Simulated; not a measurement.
Geometry (Å), basis aug-cc-pVDZ:
```xyz
3

F      0.00000     0.00000    -1.72817
F      0.00000     0.00000     0.00000
F      0.00000     0.00000     1.72817
```

Output of a run of the program:

```
Functional definition: HF
integrals: 0.06 GiB planned
631 factors; integrals over basis functions are off by at most 8.0e-4 eV
mean field: 0.17 GiB planned
mean field evaluation 1: about -8108.3939 eV, gradient 2.5e1 eV
mean field evaluation 2: about -8108.4632 eV, gradient 2.5e1 eV
mean field evaluation 4: about -8110.6486 eV, gradient 5.8e0 eV
mean field evaluation 8: about -8111.0125 eV, gradient 1.1e0 eV
mean field evaluation 16: about -8111.1509 eV, gradient 1.4e-4 eV
mean field evaluation 32: about -8111.4450 eV, gradient 3.8e0 eV
mean field evaluation 64: about -8111.1509 eV, gradient 1.1e-2 eV
mean field evaluation 96: about -8113.3738 eV, gradient 1.3e0 eV
mean field evaluation 128: about -8111.1509 eV, gradient 2.8e-2 eV
mean field evaluation 160: about -8104.9709 eV, gradient 1.7e1 eV
mean field evaluation 192: about -8111.1509 eV, gradient 1.3e-3 eV
mean field evaluation 224: about -8108.9572 eV, gradient 1.1e0 eV
mean field evaluation 256: about -8107.4161 eV, gradient 5.9e-1 eV
mean field evaluation 288: about -8108.2123 eV, gradient 4.8e-2 eV
mean field evaluation 320: about -8104.9501 eV, gradient 2.9e1 eV
mean field evaluation 352: about -8113.3973 eV, gradient 1.2e-3 eV
mean field evaluation 384: about -8109.1697 eV, gradient 9.1e-2 eV
mean field evaluation 416: about -8110.3941 eV, gradient 3.7e-2 eV
mean field evaluation 448: about -8110.3309 eV, gradient 3.3e-1 eV
mean field -8113.39734605 eV, -298.1618530092 hartree, gradient 1.9e-6 eV, S^2 2.029617; 11 other end points of the search recorded, 0 dependent functions left out
determinant -8113.39734605 eV, -298.1618530092 hartree, with singles and doubles -8130.03976277 eV, -298.7734505429 hartree
determinant -8111.15090127 eV, -298.0792976862 hartree, with singles and doubles -8128.83218028 eV, -298.7290727048 hartree
determinant -8110.94328140 eV, -298.0716677968 hartree, with singles and doubles -8128.93627092 eV, -298.7328979654 hartree
determinant -8110.39407683 eV, -298.0514849009 hartree, with singles and doubles -8128.04528305 eV, -298.7001547650 hartree
3 core orbitals not correlated
reference -8113.39734605 eV, -298.1618530092 hartree; 12, 10 occupied and 54, 56 virtual orbitals, 631 factors
second order -16.03168568 eV of doubles, -0.00000000 eV of singles
coupled cluster: 0.30 GiB planned
cycle   1  -16.64635729 eV  change   -3.9e-3 eV  update   1.8e-3
cycle   2  -16.64641297 eV  change   -5.6e-5 eV  update   1.3e-3
cycle   3  -16.64688700 eV  change   -4.7e-4 eV  update   7.6e-4
cycle   4  -16.64731498 eV  change   -4.3e-4 eV  update   2.1e-4
cycle   5  -16.64790216 eV  change   -5.9e-4 eV  update   9.6e-5
cycle   6  -16.64795147 eV  change   -4.9e-5 eV  update   2.4e-5
cycle   7  -16.64798376 eV  change   -3.2e-5 eV  update   7.8e-6
cycle   8  -16.64799233 eV  change   -8.6e-6 eV  update   3.3e-6
perturbative correction -0.40355683 eV, -0.0148304398 hartree
Total energy: -8130.44889521 eV, -298.7884858829 hartree
```

Write an input that produces this run.

Several could match; the one computed here: 
Input:
```yaml
crystal:
  periodic: [false, false, false]
  atoms:
    - {symbol: F, position_ang: [-0.00000000, -0.00000000, -1.72816969]}
    - {symbol: F, position_ang: [0.00000000, 0.00000000, 0.00000000]}
    - {symbol: F, position_ang: [0.00000000, 0.00000000, 1.72816969]}
basis:
  gaussian:
    orbitals: aug-cc-pVDZ
total_charge: -1
magnetization: {spin_polarized: true, initial_magnetization: 2}
correlation: {method: ccsd_t, electrons: outside_noble_gas}
```

This state (charge -1, triplet) is run at the relaxed geometry of the species with charge -1 and multiplicity 1, and is a spin state other than that species' own.
